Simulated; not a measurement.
Born–Oppenheimer molecular dynamics of CH5AlCl2 (9 atoms, charge 0, multiplicity 1). It starts at the highest image of a converged band, a first-order saddle point between two minima.

All numbers below come from an electronic-structure code, RHF/def2-SVP.

```json
{
  "ensemble": "NVE (velocity Verlet)",
  "time step": "0.5 fs",
  "steps asked": "200",
  "starting velocities drawn for": "100 K",
  "seed": "9913"
}
```

First frame:

```xyz
9
Properties=species:S:1:pos:R:3
Al -0.052 0.413 -0.137
Cl 0.037 -0.011 2.272
C 1.677 0.055 -0.949
H 1.807 -1.016 -1.130
H 1.766 0.561 -1.916
H 2.504 0.392 -0.320
Cl -1.881 -0.328 -0.885
H -0.265 1.904 0.597
H -0.169 1.270 1.583
```

Q: What does the run give?

A: The run went to its last step.

- steps done: 200
- time covered: 100 fs
- mean temperature over the second half: 1512 K
- spread of the potential energy over the second half: 20.1 meV per atom
- mean potential energy of the second half above the start: -142.1 meV per atom

The conserved energy stayed within 0.62 meV per atom of its start (net change -0.17 meV per atom), so the integration is sound. The kinetic energy rose, since the run started high on the potential surface and went downhill. It ends in pieces (CH3AlCl2 + H2), so much of that is their flight and rotation, not heat. A run of 0.1 ps of so small a system gives no equilibrium averages. The orbitals stay closed-shell, which can raise the energy where a bond breaks towards radicals; this wasn't checked here.

Q: What happens to the structure?

A: Between its relaxed ends the band would form Al1–H8, Cl2–H9 and break Al1–Cl2, H8–H9. These pairs go: Al1–H8 1.68 → 8.63 Å, Cl2–H9 1.47 → 9.83 Å, Al1–Cl2 2.45 → 2.07 Å, H8–H9 1.18 → 0.81 Å. In the last frame they stand as before the step (other bonds may differ from the relaxed reactants and products). It ends as CH3AlCl2 + H2. Pairs count as bonded within 1.25 times the sum of covalent radii (0.12 Å more for H–H). Another seed would give other details.

Q: How do temperature and energy run in time?

A: 
```csv
time (fs),T (K),potential energy less start (eV),conserved less start (meV/atom)
0,100,0.000,0.00
3,67,0.030,0.03
6,69,0.028,0.04
9,175,-0.068,0.04
12,301,-0.183,-0.11
15,671,-0.520,-0.31
18,892,-0.715,0.14
21,1220,-1.013,0.03
24,1490,-1.259,-0.16
27,1682,-1.434,-0.37
30,1787,-1.531,-0.45
33,1732,-1.475,0.18
36,1770,-1.509,0.21
39,1715,-1.461,-0.04
42,1682,-1.436,-0.51
45,1579,-1.344,-0.56
48,1471,-1.239,0.15
51,1602,-1.355,0.43
54,1733,-1.477,0.08
57,1888,-1.623,-0.61
60,1859,-1.597,-0.56
63,1719,-1.464,0.01
66,1626,-1.377,0.32
69,1513,-1.277,0.18
72,1555,-1.321,-0.49
75,1487,-1.258,-0.40
78,1351,-1.133,-0.15
81,1263,-1.053,-0.04
84,1194,-0.988,0.22
87,1325,-1.110,-0.16
90,1372,-1.153,-0.20
93,1418,-1.196,-0.35
96,1444,-1.220,-0.43
99,1351,-1.130,0.20
```

Time of the run: 5 min on 1 thread of Intel(R) Xeon(R) Platinum 8488C (Sapphire Rapids), with other jobs on the host, peak memory 0.19 GiB.
